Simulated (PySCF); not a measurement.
C₃H₇AlO₂, SMILES C=C[CH2][Al]([OH])[OH]. Atoms are numbered in the order given.

```xyz
13

Al     0.0898     0.0139     0.9164
C      0.2177    -1.1048    -0.6906
C     -0.5170    -0.4684    -1.8268
C      0.0069     0.3289    -2.7682
H     -0.1628    -2.1139    -0.4614
H      1.2944    -1.2070    -0.9187
H     -1.6015    -0.6444    -1.8494
H      1.0809     0.5434    -2.8048
H     -0.6160     0.7817    -3.5437
O     -0.1748     1.6974     0.8134
H     -0.3054     2.1321    -0.0357
O      0.2589    -0.6967     2.4530
H      0.2245    -0.2115     3.2826
```

The structure is a stationary point at B3LYP-D3(BJ)/def2-SVP. Other conformers were not sampled.

All values below come from PySCF with PBE/def2-TZVP.

ESP charges are fitted to the potential on shells at 1.4 to 2.0 van der Waals radii. Atomic charges (e):

```tsv
atom	ESP fit	IAO	Löwdin	meta-Löwdin	Mulliken
Al1	1.02	1.24	-0.04	…	0.54
C2	-0.51	-0.64	-0.35	-0.51	-0.34
C3	0.07	-0.12	-0.23	-0.08	-0.10
C4	-0.61	-0.37	-0.25	…	-0.30
H5	0.14	0.17	0.16	0.14	0.14
H6	0.15	0.16	0.17	0.14	0.12
H7	0.09	0.14	0.15	0.11	0.11
H8	0.21	0.14	0.12	…	0.11
H9	0.20	0.15	0.12	…	0.12
O10	-0.80	-0.81	-0.11	…	-0.50
H11	0.40	0.37	0.18	0.35	0.31
O12	-0.83	-0.80	-0.11	…	-0.51
H13	0.45	0.36	0.18	0.35	0.31
```

### Question
Complete the blanks. (An estimate is asked for; the answer gives what the named calculation found.)

### Answer

- Al1, meta-Löwdin: 1.10
- C4, meta-Löwdin: -0.31
- H8, meta-Löwdin: 0.11
- H9, meta-Löwdin: 0.12
- O10, meta-Löwdin: -0.76
- O12, meta-Löwdin: -0.75
